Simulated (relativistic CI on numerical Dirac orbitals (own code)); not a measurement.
Inner-shell lines of Nd³⁸⁺

Method of calculation: Dirac-Coulomb-Breit CI, separate exchange-only KLI orbitals for each configuration, model QED (radiative potential, 1s self-energy scaled to tabulated hydrogen-like ionisation energies), valence Slater integrals scaled by 0.85 (own radial code, finite nucleus).

Configuration list (outside the closed core 1s2 2p6 3s2 3p6): 2s2 3d4, 2s 3d4 4p. Levels of other configurations are missing.

The table holds the strongest lines. The upper levels have an inner-shell vacancy. Auger decay, open to those above the ionisation limit, is not computed, and radiative decays to configurations outside the model are missing too. Absolute energies can be off by a few tenths of a per cent, and at this charge the scaling can make term splittings too narrow, so close lines can change order. LS names give the leading component, which can be well under half, for lower levels too. Brackets number the levels in order of energy.

```
  λ (Å)                  Upper              Lower   A (s⁻¹)  gA (s⁻¹)
1.65628   2s 3d4 4p 3G°_5 [42]   2s2 3d4 3F_4 [3]  3.48e+13  3.83e+14
1.65605   2s 3d4 4p 5I°_6 [63]  2s2 3d4 3H_5 [10]  2.95e+13  3.84e+14
1.65577   2s 3d4 4p 3I°_7 [67]  2s2 3d4 3H_6 [11]  3.65e+13  5.48e+14
1.65556  2s 3d4 4p 3H°_6 [129]  2s2 3d4 3G_5 [21]  2.92e+13  3.79e+14
1.65508  2s 3d4 4p 3I°_7 [135]  2s2 3d4 1I_6 [22]  3.56e+13  5.34e+14
1.65465  2s 3d4 4p 3H°_5 [205]  2s2 3d4 1G_4 [30]  3.23e+13  3.56e+14
1.64599  2s 3d4 4p 3I°_7 [282]  2s2 3d4 1I_6 [22]  2.45e+13  3.68e+14
1.64596  2s 3d4 4p 3H°_6 [188]  2s2 3d4 3H_6 [11]  3.87e+13  5.03e+14
1.64572  2s 3d4 4p 3G°_5 [193]  2s2 3d4 3H_6 [11]  5.02e+13  5.52e+14
1.64548  2s 3d4 4p 3H°_6 [293]  2s2 3d4 1I_6 [22]  4.07e+13  5.29e+14
1.64502  2s 3d4 4p 3I°_5 [117]   2s2 3d4 3F_4 [3]  3.25e+13  3.58e+14
1.64499  2s 3d4 4p 3G°_5 [299]  2s2 3d4 1I_6 [22]  4.46e+13  4.90e+14
1.64468  2s 3d4 4p 3H°_5 [236]  2s2 3d4 3G_4 [13]  3.79e+13  4.17e+14
1.64432  2s 3d4 4p 3I°_7 [223]  2s2 3d4 3H_6 [11]  4.39e+13  6.59e+14
1.64427  2s 3d4 4p 3H°_6 [213]  2s2 3d4 3H_5 [10]  2.97e+13  3.87e+14
1.64408  2s 3d4 4p 5F°_5 [304]  2s2 3d4 1G_4 [19]  3.47e+13  3.82e+14
1.64393  2s 3d4 4p 3H°_6 [317]  2s2 3d4 3G_5 [21]  3.09e+13  4.02e+14
1.64386  2s 3d4 4p 3G°_5 [367]  2s2 3d4 1G_4 [30]  3.33e+13  3.66e+14
 1.6436  2s 3d4 4p 3I°_7 [324]  2s2 3d4 1I_6 [22]  4.25e+13  6.37e+14
1.64322  2s 3d4 4p 3G°_5 [381]  2s2 3d4 3F_4 [32]  3.89e+13  4.28e+14
```

Cost: the run behind this needed 0.56 s of wall time on one thread (processor not recorded).
